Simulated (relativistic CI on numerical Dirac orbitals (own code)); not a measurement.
## Es⁴⁰⁺: q coefficients and field-shift factors

Computed by Dirac-Coulomb-Breit CI, orbitals from a KLI potential per configuration, derivatives by finite differences, unscaled Slater integrals, QED left out (own radial code, finite nucleus).

Configuration list (outside the closed core [Ar] 3d10 4s2): 4p6 4d10 4f13, 4p6 4d9 4f14, 4p6 4d10 4f12 5s, 4p6 4d10 4f11 5s2, 4p6 4d10 4f12 5p, 4p5 4d10 4f14, 4p6 4d10 4f12 5d, 4p6 4d9 4f13 5s. Levels of other configurations are missing.

With x = (α/α₀)² − 1 an excitation energy changes as ω = ω₀ + qx; K = 2q/ω₀ is the relative enhancement. Terms are leading LS components, so labels can repeat. The field-shift factor is F = δν/δ⟨r²⟩ for the transition from the lowest level.

Lowest level 4p6 4d10 4f13 2F°_7/2.

| Level | ω₀ (cm⁻¹) | q (cm⁻¹) | K | F (GHz/fm²) |
| --- | --- | --- | --- | --- |
| 4p6 4d10 4f13 2F°_5/2 | 147038 | 135700 | 1.85 | 23.7 |
| 4p6 4d10 4f12 5s 4H_13/2 | 2113632 | -2.282e+06 | -2.16 | 8670 |
| 4p6 4d10 4f12 5s 2H_11/2 | 2128448 | -2.275e+06 | -2.14 | 8650 |
| 4p6 4d10 4f12 5s 4F_9/2 | 2131777 | -2.283e+06 | -2.14 | 8670 |
| 4p6 4d10 4f12 5s 2F_7/2 | 2141197 | -2.278e+06 | -2.13 | 8650 |
| 4p6 4d10 4f12 5s 2D_5/2 | 2188581 | -2.277e+06 | -2.08 | 8660 |
| 4p6 4d10 4f12 5s 2D_3/2 | 2190703 | -2.273e+06 | -2.08 | 8660 |
| 4p6 4d10 4f12 5s 4H_11/2 | 2261255 | -2.145e+06 | -1.9 | 8680 |
| 4p6 4d10 4f12 5s 4H_9/2 | 2261615 | -2.144e+06 | -1.9 | 8690 |
| 4p6 4d10 4f12 5s 4P_1/2 | 2276111 | -2.266e+06 | -1.99 | 8670 |
| 4p6 4d10 4f12 5s 4F_7/2 | 2276827 | -2.145e+06 | -1.88 | 8700 |
| 4p6 4d10 4f12 5s 2G_9/2 | 2280994 | -2.143e+06 | -1.88 | 8680 |
| 4p6 4d10 4f12 5s 4F_5/2 | 2286722 | -2.142e+06 | -1.87 | 8680 |
| 4p6 4d10 4f12 5s 2F_7/2 | 2288723 | -2.14e+06 | -1.87 | 8670 |
| 4p6 4d10 4f12 5s 4P_5/2 | 2331846 | -2.141e+06 | -1.84 | 8690 |
| 4p6 4d10 4f12 5s 4F_3/2 | 2335134 | -2.14e+06 | -1.83 | 8690 |
| 4p6 4d10 4f12 5s 2I_13/2 | 2343904 | -2.151e+06 | -1.84 | 8690 |
| 4p6 4d10 4f12 5s 2I_11/2 | 2345451 | -2.149e+06 | -1.83 | 8680 |
| 4p6 4d10 4f12 5s 4P_3/2 | 2363762 | -2.141e+06 | -1.81 | 8690 |
| 4p6 4d10 4f12 5s 2P_1/2 | 2374219 | -2.138e+06 | -1.8 | 8670 |
| 4p6 4d10 4f12 5s 4H_7/2 | 2414400 | -2.01e+06 | -1.66 | 8720 |
| 4p6 4d10 4f12 5s 2H_9/2 | 2422732 | -2.005e+06 | -1.66 | 8700 |
| 4p6 4d10 4f12 5s 2D_3/2 | 2467466 | -2.014e+06 | -1.63 | 8710 |

At this charge energies of transitions that change n are usually good to better than 1 %, and those within a shell (Δn = 0) to a few per cent.
